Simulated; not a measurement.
Species: Pa0.75+. Configuration: [Rn] 5f(up 1, down 1) 6d(up 0.5, down 0.5) 7s(up 0.75, down 0.5) (fractional occupations, a model configuration).

All-electron calculation, scalar-relativistic Kohn-Sham, PBE, spin-polarised, spherical densities, finite nucleus; Fermi nuclear charge, rms radius 5.6995 fm. Program: a radial shooting solver on a logarithmic mesh with Libxc functionals.

Energy parts (Ry):
| part | energy |
|---|---|
| total | -54380.8483 |
| kinetic | 63590.0556 |
| electron-nucleus | -137307.6488 |
| Hartree | 20261.4765 |
| exchange-correlation | -924.7316 |

Orbitals (lengths in bohr, moments of r in powers of bohr):
orbital  occ.  eigenvalue (Ry)       <r^4>   <1/r>      <r>
1s up       1        -8297.474   2.077e-07   120.2  0.01388
1s down     1        -8297.474   2.077e-07   120.2  0.01388
2s up       1        -1545.381  0.00002860   28.33  0.05827
2s down     1        -1545.381  0.00002860   28.33  0.05827
2p up       3        -1289.603  0.00002573   23.82  0.05412
2p down     3        -1289.603  0.00002573   23.82  0.05412
3s up       1        -388.9323    0.001010   10.46   0.1503
3s down     1        -388.9322    0.001010   10.46   0.1503
3p up       3        -317.6793    0.001194   9.182   0.1543
3p down     3        -317.6792    0.001194   9.182   0.1543
3d up       5        -254.5917   0.0009209   8.530   0.1403
3d down     5        -254.5917   0.0009209   8.530   0.1403
4s up       1        -98.59092     0.02055   4.558   0.3260
4s down     1        -98.59082     0.02055   4.558   0.3260
4p up       3        -75.29010     0.02840   4.023   0.3506
4p down     3        -75.28998     0.02840   4.023   0.3506
4d up       5        -51.40936     0.03591   3.633   0.3642
4d down     5        -51.40922     0.03591   3.633   0.3642
4f up       7        -25.96650     0.04253   3.287   0.3622
4f down     7        -25.96637     0.04253   3.287   0.3622
5s up       1        -21.94493      0.3795   2.044   0.6823
5s down     1        -21.94476      0.3795   2.044   0.6823
5p up       3        -14.79576      0.6262   1.765   0.7680
5p down     3        -14.79554      0.6261   1.765   0.7680
5d up       5         -7.16528       1.323   1.457   0.9066
5d down     5         -7.16489       1.323   1.457   0.9066
6s up       1         -3.67295       9.321  0.8702    1.511
6s down     1         -3.67207       9.306  0.8703    1.510
6p up       3         -1.96960       22.77  0.6926    1.862
6p down     3         -1.96748       22.62  0.6933    1.860
7s up    0.75         -0.58039       429.7  0.3210    3.899
7s down   0.5         -0.56883       433.8  0.3208    3.904
5f up       1         -0.49321       25.75  0.8572    1.588
5f down     1         -0.49124       25.09  0.8591    1.582
6d up     0.5         -0.47302       218.0  0.4145    3.084
6d down   0.5         -0.46452       216.3  0.4164    3.074

The highest occupied level is 6d down at -6.320 eV. The electron density at the nucleus is 6.298e+06 e/bohr^3 (large components only). Spin moment in Bohr magnetons: 0.25. Summed over all electrons, <r^2> = 86.81 bohr^2, which gives a Langevin (diamagnetic) susceptibility term of -68.8 x 10^-6 cm^3/mol. The density falls to 0.001 e/bohr^3 at r = 4.99 bohr. The spin density at the nucleus is 39.38 e/bohr^3 (1s 0.13, 2s 0.04, 3s 0.02, 4s -0.01, 5s 0.02, 6s -0.29, 7s 39.48).

The run behind this took 0.54 s of wall time on one thread (processor not recorded).
